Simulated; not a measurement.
Reactions of CH8FNOSi2 (`CO[Si](N)(F)[SiH3]`).

Isolated molecules relaxed with PBE0-D4/def2-TZVP; ΔE leaves out vibrations. CCSD(T)/CBS is the MP2 limit (def2-TZVPP, def2-QZVPP) plus CCSD(T) − MP2 in def2-TZVPP, frozen cores. This one scheme is used for every species. Functionals use def2-TZVPP. def2 core potentials past Kr. For Br, Ge, I, Nb, Sn outer-core shells are correlated without core-valence functions, which leaves a few kJ/mol of doubt a bond. Scalar relativity is left out up to krypton. Each species was taken in one conformer, which may not be the lowest.

| reaction | CCSD(T)/CBS(def2) (eV) |
| --- | --- |
| `CO[Si](N)(F)[SiH3]` + `CBO` → `OBC[SiH3]` + `CO[SiH](N)F` | -0.17 |
| `CO[Si](N)(F)[SiH3]` + `[OH][Sn][O][SiH3]` → `[SiH3][O][Sn][O][SiH3]` + `CO[SiH](N)F` | -1.18 |
| `CO[Si](N)(F)[SiH3]` + `C=C(F)Br` → `N[Si](F)(F)[SiH3]` + `C=C(Br)OC` | -0.76 |
| `CO[Si](N)(F)[SiH3]` + `[OH][Nb](=[S])([Cl])[Cl]` → `CO[Si](N)(O)[SiH3]` + `[F][Nb](=[S])([Cl])[Cl]` | ? |
| `CO[Si](N)(F)[SiH3]` + HI → `[SiH3]I` + `CO[SiH](N)F` | -0.98 |
| `CO[Si](N)(F)[SiH3]` + `CCC(=O)O` → `CO[Si](C)(N)F` + `O=C(O)C[SiH3]` | -0.55 |
| `CO[Si](N)(F)[SiH3]` + `CBCC` → `CO[SiH](N)[SiH3]` + `CBCCF` | ? |
| `CO[Si](N)(F)[SiH3]` + `[NH2][GeH]` → `CO[SiH](F)[SiH3]` + `[NH2][Ge][NH2]` | 0.14 |
| `CO[Si](N)(F)[SiH3]` + NH₃ → `N[Si](N)(F)[SiH3]` + CH₃OH | 0.48 |
| `CO[Si](N)(F)[SiH3]` + `NN[SiH3]` → `NN([SiH3])[SiH3]` + `CO[SiH](N)F` | ? |

Q: Fill in the missing values. (Estimate.)

A: Computed: `CO[Si](N)(F)[SiH3]` + `[OH][Nb](=[S])([Cl])[Cl]` → `CO[Si](N)(O)[SiH3]` + `[F][Nb](=[S])([Cl])[Cl]`: +0.31 eV; `CO[Si](N)(F)[SiH3]` + `CBCC` → `CO[SiH](N)[SiH3]` + `CBCCF`: +2.46 eV; `CO[Si](N)(F)[SiH3]` + `NN[SiH3]` → `NN([SiH3])[SiH3]` + `CO[SiH](N)F`: -0.67 eV.

Largest T1 diagnostic: 0.022, for `[OH][Nb](=[S])([Cl])[Cl]`.

Wall-clock times of runs on species here (2 to 15 atoms): PBE0-D4/def2-TZVPP single point (28 runs), 0.35 to 8 s each on 2 to 4 threads, plus one NVIDIA H100 GPU for 5 of the runs; PBE0-D4/def2-TZVP vibrational analysis (20 runs), 3.6 s to 3.4 min each on 2 to 4 threads, plus one NVIDIA H100 GPU for one of the runs. They ran on various AMD EPYC, Arm Neoverse and Intel Xeon processors (where recorded). Some hosts and some GPUs were shared, and the program was a development build.
